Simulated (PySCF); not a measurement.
Isomers of C7H13FO2. Theory: PySCF, PBE0-D3(BJ)/def2-SVP geometry optimisation, gas phase. One conformer each; no zero-point energy, no entropy. No frequencies were run at this level. Point groups hold within 0.08 Å.

Question: Order them by energy at this level, lowest first, and give relative energies in kJ/mol.
A. `[CH3:1][O:2][C@@H:3]1[CH2:4][CH2:5][C@H:6]([CH2:7][F:8])[CH2:9][O:10]1` with C1–O2–C3–C4 -175°, C5–C6–C7–F8 180°, O2–C3–C4–C5 -69°, C3–C4–C5–C6 -52°, C4–C5–C6–C7 176°, C5–C6–C9–O10 -55°
B. `[CH3:1][CH2:2][O:3][C@@H:4]1[CH2:5][C@H:6]1[C@@H:7]([F:8])[O:9][CH3:10]` with C1–C2–O3–C4 -71°, C2–O3–C4–C5 165°, C5–C6–C7–F8 32°, C6–C7–O9–C10 171°
C. `[CH3:1][CH2:2][C@@:3]1([O:4][C@@H:5]([CH3:6])[F:7])[CH2:8][CH2:9][O:10]1` with C1–C2–C3–O4 62°, C2–C3–O4–C5 -165°, C3–O4–C5–C6 163°
D. `[CH3:1][CH2:2][O:3][C@@H:4]1[CH2:5][C@@H:6]1[C@@H:7]([F:8])[O:9][CH3:10]` with C1–C2–O3–C4 -79°, C2–O3–C4–C5 174°, C5–C6–C7–F8 69°, C6–C7–O9–C10 173°
E. `[CH3:1][CH2:2][C@@:3]1([O:4][C@H:5]([CH3:6])[F:7])[CH2:8][CH2:9][O:10]1` with C1–C2–C3–O4 -56°, C2–C3–O4–C5 -70°, C3–O4–C5–C6 -158°
F. `[CH3:1][C@H:2]([F:3])[C:4](=[O:5])[O:6][C:7]([CH3:8])([CH3:9])[CH3:10]` with C1–C2–C4–O5 -63°, C2–C4–O6–C7 180°
G. `[CH3:1][CH2:2][C@@H:3]1[CH2:4][O:5][CH2:6][C@@H:7]([CH2:8][F:9])[O:10]1` with C1–C2–C3–C4 -178°, C6–C7–C8–F9 -65°, C2–C3–C4–O5 -174°, C3–C4–O5–C6 60°, C4–O5–C6–C7 -59°, O5–C6–C7–C8 -72°
H. `[CH3:1][CH2:2][O:3]/[C:4]([O:5][CH3:6])=[C:7](\[CH3:8])[CH2:9][F:10]` with C1–C2–O3–C4 178°, C2–O3–C4–O5 -57°, O3–C4–O5–C6 -58°, C4–C7–C9–F10 -123°
I. `[CH3:1][O:2][C@@:3]1([F:4])[CH2:5][CH2:6][CH2:7][CH2:8][O:9][CH2:10]1` with C1–O2–C3–F4 62°, O2–C3–C5–C6 -156°, C3–C5–C6–C7 -70°, C5–C6–C7–C8 50°, C6–C7–C8–O9 -68°

Answer: F (0.0), A (77.9), I (81.4), C (95.8), E (97.8), G (106.2), H (170.7), B (180.1), D (185.9).

As drawn, the lowest has a C=O bond and a C(=O)–O unit, which the highest lacks; the highest has a three-membered ring, which the lowest lacks. Neighbours about 10 kJ/mol apart or less (CO[C@@H]1CC[C@H](CF)CO1 and CO[C@@]1(F)CCCCOC1; CC[C@@]1(O[C@@H](C)F)CCO1 and CC[C@@]1(O[C@H](C)F)CCO1; CC[C@@]1(O[C@H](C)F)CCO1 and CC[C@@H]1COC[C@@H](CF)O1; CCO/C(OC)=C(\C)CF and CCO[C@@H]1C[C@H]1[C@@H](F)OC; others) can change places with a better method, another conformer or zero-point energy. CC[C@@]1(O[C@@H](C)F)CCO1 and CC[C@@]1(O[C@H](C)F)CCO1 are stereoisomers, 2.0 kJ/mol apart in the conformers taken. CCO[C@@H]1C[C@H]1[C@@H](F)OC and CCO[C@@H]1C[C@@H]1[C@@H](F)OC are stereoisomers, 5.8 kJ/mol apart in the conformers taken.

```json
{"SMILES": "C[C@H](F)C(=O)OC(C)(C)C", "E (Eh)": "-523.92970", "E rel (kJ/mol)": "0.0", "dipole (D)": "0.99", "point group": "C1", "A, B, C (MHz)": "2234, 837.0, 745.5"}
{"SMILES": "CO[C@@H]1CC[C@H](CF)CO1", "E (Eh)": "-523.90002", "E rel (kJ/mol)": "77.9", "dipole (D)": "1.75", "point group": "C1", "A, B, C (MHz)": "2479, 793.0, 704.5"}
{"SMILES": "CO[C@@]1(F)CCCCOC1", "E (Eh)": "-523.89870", "E rel (kJ/mol)": "81.4", "dipole (D)": "0.55", "point group": "C1", "A, B, C (MHz)": "2398, 1031, 879.5"}
{"SMILES": "CC[C@@]1(O[C@@H](C)F)CCO1", "E (Eh)": "-523.89322", "E rel (kJ/mol)": "95.8", "dipole (D)": "0.79", "point group": "C1", "A, B, C (MHz)": "1764, 1130, 828.1"}
{"SMILES": "CC[C@@]1(O[C@H](C)F)CCO1", "E (Eh)": "-523.89246", "E rel (kJ/mol)": "97.8", "dipole (D)": "1.92", "point group": "C1", "A, B, C (MHz)": "1761, 1134, 827.2"}
{"SMILES": "CC[C@@H]1COC[C@@H](CF)O1", "E (Eh)": "-523.88925", "E rel (kJ/mol)": "106.2", "dipole (D)": "1.82", "point group": "C1", "A, B, C (MHz)": "2115, 892.9, 700.9"}
{"SMILES": "CCO/C(OC)=C(\\C)CF", "E (Eh)": "-523.86467", "E rel (kJ/mol)": "170.7", "dipole (D)": "3.14", "point group": "C1", "A, B, C (MHz)": "2059, 772.8, 605.3"}
{"SMILES": "CCO[C@@H]1C[C@H]1[C@@H](F)OC", "E (Eh)": "-523.86110", "E rel (kJ/mol)": "180.1", "dipole (D)": "2.09", "point group": "C1", "A, B, C (MHz)": "1850, 914.9, 682.2"}
{"SMILES": "CCO[C@@H]1C[C@@H]1[C@@H](F)OC", "E (Eh)": "-523.85890", "E rel (kJ/mol)": "185.9", "dipole (D)": "1.90", "point group": "C1", "A, B, C (MHz)": "1658, 1071, 717.3"}
```

Q: How do the relative energies change in single points at PBE0/pcSseg-1 (no added dispersion term) on the same geometries?

A: 
```
                       SMILES  PBE0-D3(BJ)/def2-SVP (kJ/mol)  PBE0/pcSseg-1 (kJ/mol)  shift
      C[C@H](F)C(=O)OC(C)(C)C                            0.0                     0.0    0.0
      CO[C@@H]1CC[C@H](CF)CO1                           77.9                    89.3  +11.4
           CO[C@@]1(F)CCCCOC1                           81.4                    96.3  +14.9
    CC[C@@]1(O[C@@H](C)F)CCO1                           95.8                   102.9   +7.1
     CC[C@@]1(O[C@H](C)F)CCO1                           97.8                   104.8   +7.0
     CC[C@@H]1COC[C@@H](CF)O1                          106.2                   114.9   +8.7
            CCO/C(OC)=C(\C)CF                          170.7                   171.9   +1.2
 CCO[C@@H]1C[C@H]1[C@@H](F)OC                          180.1                   188.2   +8.1
CCO[C@@H]1C[C@@H]1[C@@H](F)OC                          185.9                   194.4   +8.5
```

Each column counts from its own lowest isomer. The order is unchanged; the largest shift is 14.9 kJ/mol.

Wall-clock times with 23 atoms in the input: PBE0/pcSseg-1 NMR shielding (9 runs), 40 to 99 s each; PBE0-D3(BJ)/def2-SVP geometry optimisation (9 runs), 2.9 to 6.1 min each. They ran on one thread of various Arm Neoverse processors (where recorded). Each time covers all that its run computed. Some hosts were shared with other jobs, which can slow a run.
